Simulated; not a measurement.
Results of a calculation; reference values are marked as such.
In4+, 45 electrons, occupied as [Kr] 4d9. Level of theory: scalar-relativistic Kohn-Sham, BLYP, spin-polarised, spherical densities, finite nucleus; open shells are filled with parallel spins first (spin-orbit coupling, left out, can overturn this in heavy ions); Fermi nuclear charge, rms radius 4.6156 fm (a radial shooting solver on a logarithmic mesh with Libxc functionals).

Local quantities along the radius. ELF = 1/(1 + alpha^2) is the electron localisation function; alpha = (tau - tau_W)/tau_unif compares the Pauli kinetic energy density with that of the uniform gas (summed over spins). tau is taken from the large components.

r (bohr),ELF,alpha
0.001787,0.999,0.02339
0.002346,0.999,0.02453
0.003104,0.999,0.02667
0.004107,0.999,0.03026
0.005434,0.999,0.03619
0.00719,0.998,0.04620
0.009513,0.996,0.06406
0.01249,0.991,0.09717
0.01652,0.972,0.1688
0.02186,0.899,0.3348
0.02892,0.660,0.7178
0.03827,0.366,1.317
0.05063,0.344,1.381
0.06646,0.575,0.8605
0.08794,0.751,0.5754
0.1164,0.671,0.7000
0.154,0.359,1.335
0.2037,0.400,1.226
0.2695,0.712,0.6354
0.3538,0.744,0.5871
0.4681,0.324,1.445
0.6193,0.278,1.614
0.8195,0.738,0.5951
1.084,0.734,0.6018
1.423,0.486,1.028
1.883,0.153,2.354
2.491,0.020,7.081
3.297,0.001,33.61
4.362,0.000,335.8

On this mesh the ELF has minima near r = 0.044, 0.18, 0.54 bohr, which separate the shells, and maxima near 0.088 (0.75), 0.31 (0.77), 0.94 (0.77).

Run time: the calculation behind this took 0.21 s (wall time) on one thread (processor not recorded).
